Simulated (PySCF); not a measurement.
An equivalent PySCF input for Po²⁺ (polonium, charge +2), [Xe] 4f14 5d10 6s2 6p2, high-spin 3P determinant, with a scalar-relativistic core potential:

```python
from pyscf import gto, scf, dft, mp, cc
import basis_set_exchange as bse
txt = bse.get_basis("cc-pVDZ-PP", elements=["Po"], fmt="nwchem", header=False)
cut = txt.index("\nECP")
mol = gto.M(atom="Po 0 0 0", charge=2, spin=2, symmetry="D2h",
            basis=gto.basis.parse(txt[:cut]),
            ecp={"Po": gto.basis.parse_ecp(txt[cut:])})
mf = dft.UKS(mol, xc="M062X")
mf.irrep_nelec = {'Ag': (4, 4), 'B1g': (1, 1), 'B2g': (1, 1), 'B3g': (1, 1), 'B1u': (2, 1), 'B2u': (2, 1), 'B3u': (1, 1)}
mf.kernel()
```

It reaches the same state as the run whose output follows, with an energy that differs only through the grid. The run itself started from symmetry-adapted Hartree-Fock orbitals and held the occupation by maximum overlap, on a logarithmic radial grid, so the iterations belong to that start.

```
SCF conv_tol = 1e-09
number electrons alpha = 12  beta = 10
XC functionals = M062X
    Y. Zhao and D. G. Truhlar.,  Theor. Chem. Acc. 120, 215 (2008)
    Y. Zhao and D. G. Truhlar.,  Theor. Chem. Acc. 120, 215 (2008)
cycle= 1 E= -236.710528328852  delta_E= -0.00454  |g|= 0.0119  |ddm|= 0.408
cycle= 2 E= -236.71065659926  delta_E= -0.000128  |g|= 0.00208  |ddm|= 0.0729
cycle= 3 E= -236.710661240065  delta_E= -4.64e-06  |g|= 0.000444  |ddm|= 0.0195
cycle= 4 E= -236.710661330632  delta_E= -9.06e-08  |g|= 3.35e-05  |ddm|= 0.00128
cycle= 5 E= -236.710661331556  delta_E= -9.24e-10  |g|= 8.91e-07  |ddm|= 0.000214
converged SCF energy = -236.710661331556  <S^2> = 2.0037642  2S+1 = 3.0025084
```

Energies and moments cover only the electrons outside the core potential. Spin-orbit coupling is strong in this species (close to jj coupling), so the high-spin LS determinant is a model state, not a physical level.

The PySCF run behind this took 0.65 s of wall time on one thread of Arm Neoverse V2. The host was shared, so the time is rough. Work shared with other runs, such as the integrals, isn't counted.
